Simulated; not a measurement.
**Question.** Predict a relaxed structure of GaH2(NCS) (CH2GaNS), charge 0, singlet, at PBE0-D4/def2-SVP.

**Answer.** 
```xyz
6

Ga    0.606    0.410    1.152
H     1.008   -0.741    2.117
H     0.781    1.949    1.287
N    -0.209   -0.139   -0.404
C    -0.741   -0.501   -1.411
S    -1.445   -0.978   -2.742
```
Point group C2v (tolerance 0.1 Å). This is one stationary point.

Cost: the PBE0-D4/def2-SVP relaxation behind this (6 atoms in its input) took 5 s of wall time on 4 threads of Intel Xeon Platinum 8488C. The host was shared, and the program was a development build.
